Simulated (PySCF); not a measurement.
PySCF input (CCSD(T)/cc-pVDZ):

```python
from pyscf import gto, scf, mp, cc as ccmod

mol = gto.M(
    atom='''
    Si    0.28344064    0.30471263    0.59046993
    F     1.03207766    1.44351801   -0.14563200
    Cl   -0.77981577   -1.01515524   -0.40917007
    ''',
    basis='cc-pvdz',
    charge=1,
    spin=1,
    verbose=4,
)

mf = scf.UHF(mol)
mf.conv_tol = 1e-10
mf.max_cycle = 100
mf.kernel()
mo, _, stable, _ = mf.stability(return_status=True)
if not stable:
    mf.kernel(mf.make_rdm1(mo, mf.mo_occ))
mp2 = mp.MP2(mf, frozen=11).run()
cc = ccmod.CCSD(mf, frozen=11)
cc.max_cycle = 100
cc.kernel()
et = cc.ccsd_t()
print(f'E(CCSD(T)) = {cc.e_tot + et:.9f}')
```

Output:

```
PySCF version 2.14.0

[INPUT] verbose = 4
[INPUT] num. atoms = 3
[INPUT] num. electrons = 39
[INPUT] charge = 1
[INPUT] spin (= nelec alpha-beta = 2S) = 1
[INPUT] symmetry False subgroup None
[INPUT] Mole.unit = angstrom
[INPUT] Symbol           X                Y                Z      unit          X                Y                Z       unit  Magmom
[INPUT]  1 Si     0.283440640000   0.304712630000   0.590469930000 AA    0.535625182171   0.575823417396   1.115826452491 Bohr   0.0
[INPUT]  2 F      1.032077660000   1.443518010000  -0.145632000000 AA    1.950344116682   2.727853694777  -0.275204594973 Bohr   0.0
[INPUT]  3 Cl    -0.779815770000  -1.015155240000  -0.409170070000 AA   -1.473638232917  -1.918365377517  -0.773219370669 Bohr   0.0

nuclear repulsion = 133.463608827889
number of shells = 15
number of NR pGTOs = 108
number of NR cGTOs = 50
basis = cc-pvdz
ecp = {}

******** <class 'pyscf.scf.uhf.UHF'> ********
method = UHF
initial guess = minao
damping factor = 0
level_shift factor = 0
DIIS = <class 'pyscf.scf.diis.CDIIS'>
diis_start_cycle = 1
diis_space = 8
diis_damp = 0
SCF conv_tol = 1e-10
SCF conv_tol_grad = None
SCF max_cycles = 100
direct_scf = True
direct_scf_tol = 1e-13
number electrons alpha = 20  beta = 19
Set gradient conv threshold to 1e-05
init E= -848.172529165119
  alpha nocc = 20  HOMO = -0.231659236676051  LUMO = -0.0122733285932419
  beta  nocc = 19  HOMO = -0.484096025358629  LUMO = -0.231659236676051

WARN: HOMO -0.231659236676051 >= LUMO -0.231659236676051

cycle= 1 E= -847.500481944262  delta_E= 0.672  |g|= 0.402  |ddm|= 1.18
  alpha nocc = 20  HOMO = -0.722267601661332  LUMO = -0.251966214272922
  beta  nocc = 19  HOMO = -0.75498249193681  LUMO = -0.375224509120793
  HOMO = -0.722267601661  LUMO = -0.375224509121  gap/eV = 9.44352
cycle= 2 E= -847.581866342306  delta_E= -0.0814  |g|= 0.231  |ddm|= 0.678
  alpha nocc = 20  HOMO = -0.701059728050501  LUMO = -0.203100431108377
  beta  nocc = 19  HOMO = -0.75456833768794  LUMO = -0.316483088809023
  HOMO = -0.701059728051  LUMO = -0.316483088809  gap/eV = 10.46486
cycle= 3 E= -847.603764704391  delta_E= -0.0219  |g|= 0.0451  |ddm|= 0.155
  alpha nocc = 20  HOMO = -0.696696217674652  LUMO = -0.188254369978853
  beta  nocc = 19  HOMO = -0.74725012456928  LUMO = -0.291443373354345
  HOMO = -0.696696217675  LUMO = -0.291443373354  gap/eV = 11.02749
cycle= 4 E= -847.605605987124  delta_E= -0.00184  |g|= 0.0164  |ddm|= 0.0679
  alpha nocc = 20  HOMO = -0.701469183148136  LUMO = -0.189095694906044
  beta  nocc = 19  HOMO = -0.745191388787926  LUMO = -0.287082272842197
  HOMO = -0.701469183148  LUMO = -0.287082272842  gap/eV = 11.27604
cycle= 5 E= -847.606067112679  delta_E= -0.000461  |g|= 0.00603  |ddm|= 0.0407
  alpha nocc = 20  HOMO = -0.703012983038718  LUMO = -0.189517491808672
  beta  nocc = 19  HOMO = -0.74717210190163  LUMO = -0.286229734864156
  HOMO = -0.703012983039  LUMO = -0.286229734864  gap/eV = 11.34125
cycle= 6 E= -847.60614519802  delta_E= -7.81e-05  |g|= 0.00278  |ddm|= 0.0147
  alpha nocc = 20  HOMO = -0.703084066537913  LUMO = -0.189731705139267
  beta  nocc = 19  HOMO = -0.746561884519686  LUMO = -0.286135173785167
  HOMO = -0.703084066538  LUMO = -0.286135173785  gap/eV = 11.34576
cycle= 7 E= -847.606163210549  delta_E= -1.8e-05  |g|= 0.00131  |ddm|= 0.00669
  alpha nocc = 20  HOMO = -0.703029407142388  LUMO = -0.189658283322395
  beta  nocc = 19  HOMO = -0.746866461273528  LUMO = -0.286045440827865
  HOMO = -0.703029407142  LUMO = -0.286045440828  gap/eV = 11.34671
cycle= 8 E= -847.606168406215  delta_E= -5.2e-06  |g|= 0.000462  |ddm|= 0.0043
  alpha nocc = 20  HOMO = -0.702934958096418  LUMO = -0.189591252507063
  beta  nocc = 19  HOMO = -0.746826609790173  LUMO = -0.286029725338103
  HOMO = -0.702934958096  LUMO = -0.286029725338  gap/eV = 11.34457
cycle= 9 E= -847.606169062613  delta_E= -6.56e-07  |g|= 0.000171  |ddm|= 0.00157
  alpha nocc = 20  HOMO = -0.70293076577352  LUMO = -0.189580770859516
  beta  nocc = 19  HOMO = -0.746850285858629  LUMO = -0.286046215352664
  HOMO = -0.702930765774  LUMO = -0.286046215353  gap/eV = 11.34401
cycle= 10 E= -847.606169157306  delta_E= -9.47e-08  |g|= 6.35e-05  |ddm|= 0.000589
  alpha nocc = 20  HOMO = -0.702931664094191  LUMO = -0.189575429997348
  beta  nocc = 19  HOMO = -0.746851376051079  LUMO = -0.286043548926799
  HOMO = -0.702931664094  LUMO = -0.286043548927  gap/eV = 11.34410
cycle= 11 E= -847.606169170319  delta_E= -1.3e-08  |g|= 2.52e-05  |ddm|= 0.000209
  alpha nocc = 20  HOMO = -0.702931993752697  LUMO = -0.189574341612194
  beta  nocc = 19  HOMO = -0.746851698489983  LUMO = -0.286040545865442
  HOMO = -0.702931993753  LUMO = -0.286040545865  gap/eV = 11.34419
cycle= 12 E= -847.606169172261  delta_E= -1.94e-09  |g|= 9.39e-06  |ddm|= 8.43e-05
  alpha nocc = 20  HOMO = -0.702930706100048  LUMO = -0.189573685637717
  beta  nocc = 19  HOMO = -0.746852715797116  LUMO = -0.286039947591429
  HOMO = -0.7029307061  LUMO = -0.286039947591  gap/eV = 11.34418
cycle= 13 E= -847.606169172433  delta_E= -1.71e-10  |g|= 4.02e-06  |ddm|= 2.32e-05
  alpha nocc = 20  HOMO = -0.702930685613827  LUMO = -0.189573577241283
  beta  nocc = 19  HOMO = -0.74685298157324  LUMO = -0.28603967735872
  HOMO = -0.702930685614  LUMO = -0.286039677359  gap/eV = 11.34418
cycle= 14 E= -847.606169172453  delta_E= -2e-11  |g|= 1.59e-06  |ddm|= 6.47e-06
  alpha nocc = 20  HOMO = -0.702930794037614  LUMO = -0.189573673095795
  beta  nocc = 19  HOMO = -0.746852943243393  LUMO = -0.286039725407347
  HOMO = -0.702930794038  LUMO = -0.286039725407  gap/eV = 11.34418
Extra cycle  E= -847.606169172458  delta_E= -5.12e-12  |g|= 9.62e-07  |ddm|= 2.02e-06
converged SCF energy = -847.606169172458  <S^2> = 0.75825198  2S+1 = 2.008235
uhf_internal: lowest eigs of H = [0.27633198 0.32661235 0.35009966]
<class 'pyscf.scf.uhf.UHF'> wavefunction is stable in the internal stability analysis

******** <class 'pyscf.mp.ump2.UMP2'> ********
nocc = (np.int64(9), np.int64(8)), nmo = (39, 39)
frozen orbitals 11
E(UMP2) = -847.987002463302  E_corr = -0.380833290844486
E(SCS-UMP2) = -847.972164504267  E_corr = -0.365995331809257
E_corr(same-spin) = -0.105005327543224
E_corr(oppo-spin) = -0.275827963301263

******** <class 'pyscf.cc.uccsd.UCCSD'> ********
CC2 = 0
CCSD nocc = (np.int64(9), np.int64(8)), nmo = (39, 39)
frozen orbitals 11
max_cycle = 100
direct = 0
conv_tol = 1e-07
conv_tol_normt = 1e-06
diis_space = 6
diis_start_cycle = 0
diis_start_energy_diff = 1e+09
Init t2, MP2 energy = -0.380833291201616
Init E_corr(UCCSD) = -0.380833291202469
cycle = 1  E_corr(UCCSD) = -0.385122202523046  dE = -0.00428891132  norm(t1,t2) = 0.092086
cycle = 2  E_corr(UCCSD) = -0.395325016348446  dE = -0.0102028138  norm(t1,t2) = 0.0306502
cycle = 3  E_corr(UCCSD) = -0.395417556719811  dE = -9.25403714e-05  norm(t1,t2) = 0.0212326
cycle = 4  E_corr(UCCSD) = -0.397805929015253  dE = -0.0023883723  norm(t1,t2) = 0.0105779
cycle = 5  E_corr(UCCSD) = -0.397742284898913  dE = 6.36441163e-05  norm(t1,t2) = 0.00298025
cycle = 6  E_corr(UCCSD) = -0.397617497436381  dE = 0.000124787463  norm(t1,t2) = 0.00175546
cycle = 7  E_corr(UCCSD) = -0.397666282884247  dE = -4.87854479e-05  norm(t1,t2) = 0.000728083
cycle = 8  E_corr(UCCSD) = -0.397677865602996  dE = -1.15827187e-05  norm(t1,t2) = 0.000313587
cycle = 9  E_corr(UCCSD) = -0.397675060047443  dE = 2.80555555e-06  norm(t1,t2) = 0.000150617
cycle = 10  E_corr(UCCSD) = -0.397672812221613  dE = 2.24782583e-06  norm(t1,t2) = 8.14511e-05
cycle = 11  E_corr(UCCSD) = -0.397671816011495  dE = 9.96210118e-07  norm(t1,t2) = 2.97254e-05
cycle = 12  E_corr(UCCSD) = -0.397671999852236  dE = -1.83840741e-07  norm(t1,t2) = 1.53855e-05
cycle = 13  E_corr(UCCSD) = -0.397671923006753  dE = 7.68454831e-08  norm(t1,t2) = 6.78038e-06
cycle = 14  E_corr(UCCSD) = -0.397671952741656  dE = -2.9734903e-08  norm(t1,t2) = 3.79214e-06
cycle = 15  E_corr(UCCSD) = -0.397671924299595  dE = 2.84420608e-08  norm(t1,t2) = 1.55025e-06
cycle = 16  E_corr(UCCSD) = -0.397671903473568  dE = 2.08260271e-08  norm(t1,t2) = 8.17694e-07
UCCSD converged
E(UCCSD) = -848.0038410759313  E_corr = -0.397671903473568
UCCSD(T) correction = -0.0101514334714525
E(CCSD(T)) = -848.013992509
```
